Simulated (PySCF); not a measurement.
Two species compared at the same levels of theory.

First species: C₆H₁₁FO.
SMILES: `CCC[C@H](C)C(=O)F`

Second species: C₇H₁₃ClOSi.
InChI=1S/C7H13ClOSi/c1-3-5-6-10(7-8)9-4-2/h10H,4,6-7H2,1-2H3/t10-/m1/s1

Levels: PBE0/pcSseg-1 for dipole moment, HOMO energy, LUMO energy and HOMO–LUMO gap; GFN2-xTB for rotational constant A and rotational constant C. Geometries: GFN2-xTB. All species are isolated and taken at one optimised geometry, non-relativistic unless stated; the electronic structure was computed with PySCF and density fitting.

Dipoles, sizes and rotational constants follow the conformer. The torsions of the flexible species, by atom-mapped SMILES:
- `[CH3:1][CH2:2][CH2:3][C@H:4]([CH3:5])[C:6](=[O:7])[F:8]`: C1–C2–C3–C4 179°, C2–C3–C4–C5 -178°, C3–C4–C6–O7 -124°
- `[CH3:1][C:2]#[C:3][CH2:4][Si@H:5]([CH2:6][Cl:7])[O:8][CH2:9][CH3:10]`: C3–C4–Si5–C6 -67°, C4–Si5–C6–Cl7 175°, C4–Si5–O8–C9 176°, Si5–O8–C9–C10 -153°

Question: Which of the two has the higher dipole moment, and by how much?

Answer: The first: 3.18 D against 1.06 D, a difference of 2.12 D.

Question: Which of the two has the higher rotational constant A, and by how much?

Answer: The first: 2.801 GHz against 1.265 GHz, a difference of 1.536 GHz.

Question: Which has the higher LUMO energy?

Answer: The second: 0.51 eV against -0.28 eV, a difference of 0.79 eV.

Question: Which has the higher rotational constant C?

Answer: The first: 1.080 GHz against 0.353 GHz, a difference of 0.727 GHz.

Question: Which has the higher HOMO energy?

Answer: The second: -6.99 eV against -8.67 eV, a difference of 1.68 eV.

Question: Which of the two has the higher HOMO–LUMO gap, and by how much?

Answer: The first: 8.39 eV against 7.50 eV, a difference of 0.89 eV.

On the first: The dipole equals about 10.6 × 10⁻³⁰ C·m (1 D = 3.33564 × 10⁻³⁰ C·m). A dipole of 3.18 D is allowed in C1, and pure rotational transitions are dipole-allowed.

On the second: The dipole equals about 3.5 × 10⁻³⁰ C·m (1 D = 3.33564 × 10⁻³⁰ C·m).

Time and hardware: of two timed runs behind this (PBE0/pcSseg-1 NMR shielding; inputs of 19 to 23 atoms), the shorter took 38 s of wall time and the longer 2.5 min, on one thread of Arm Neoverse N1 or Arm Neoverse V1. The hosts were shared, so the times are rough.
